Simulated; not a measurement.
Reactions of C2H4BFO (`CB(F)C=O`).

Gas-phase electronic energies from the program, PBE0-D4/def2-TZVP geometries. CCSD(T)/CBS is the MP2 limit (def2-TZVPP, def2-QZVPP) plus CCSD(T) − MP2 in def2-TZVPP, frozen cores. This one scheme is used for every species. For Br outer-core shells are correlated without core-valence functions, which leaves a few kJ/mol of doubt a bond. Scalar relativity is left out up to krypton. Each species was taken in one conformer, which may not be the lowest. Close contacts that the SMILES don't draw, and that count in the energies: Al···F 2.01 Å in `CB(F)[NH][AlH2]`.

(1) Order these by ΔE at CCSD(T)/CBS, lowest first. (An estimate is asked.)
A. `CB(F)C=O` + `[SiH3]CCBr` → `CB(F)[SiH3]` + `O=CCCBr`
B. `CB(F)C=O` + `BCOC` → `O=CBF` + `CBCOC`
C. `CB(F)C=O` + `C[NH][AlH2]` → `CB(F)[NH][AlH2]` + `CC=O`
D. `CB(F)C=O` + NH₃ → `CB(N)F` + `C=O`
E. `CB(F)C=O` + `N=C(N)O` → `N/C(O)=N\C=O` + `CBF`

Largest T1 diagnostic: 0.016, for `N/C(O)=N\C=O`.

Results:

(1) C (-51.1 kcal/mol), D (-33.0 kcal/mol), E (-17.4 kcal/mol), B (-0.6 kcal/mol), A (+4.5 kcal/mol).

Wall-clock times of runs on species here (4 to 14 atoms): PBE0-D4/def2-TZVPP single point (16 runs), 0.35 to 11 s each; PBE0-D4/def2-TZVP vibrational analysis (14 runs), 4 s to 2.5 min each. They ran on 2 to 4 threads of various AMD EPYC, Arm Neoverse and Intel Xeon processors (where recorded). Some hosts were shared, and the program was a development build.
